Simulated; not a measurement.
Results of a calculation; reference values are marked as such.
The aluminium ion Al+, configuration [He] 2s1.5 2p6 3s2 3d0.5 (fractional occupations, a model configuration).

Level of theory: scalar-relativistic Kohn-Sham, BLYP, spin-unpolarised, spherical densities, point nucleus (a radial shooting solver on a logarithmic mesh with Libxc functionals).

Energy parts (Ry):
| part | energy |
|---|---|
| total | -480.92369 |
| kinetic | 481.87117 |
| electron-nucleus | -1136.51103 |
| Hartree | 209.60457 |
| exchange-correlation | -35.88841 |

Orbitals (lengths in bohr, moments of r in powers of bohr):
orbital  occ.  eigenvalue (Ry)     <r>      <r^4>    <r^2>
1s          2        -112.8347  0.1202  0.0009809  0.01945
2s        1.5         -9.32504  0.6180     0.3883   0.4569
2p          6         -6.52509  0.5887     0.4312   0.4382
3s          2         -1.28663   2.213      52.39    5.654
3p          0         -0.81560   2.646      116.2    8.202
3d        0.5         -0.30482   4.363      985.7    22.88
4s          0         -0.34904   5.854       2219    38.74

The highest occupied level is 3d at -4.147 eV. The configuration is held as typed, so some empty levels lie below it. The density falls to 0.001 e/bohr^3 at r = 4.07 bohr.

Run time: the run behind this took 0.09 s of wall time on one thread (processor not recorded).
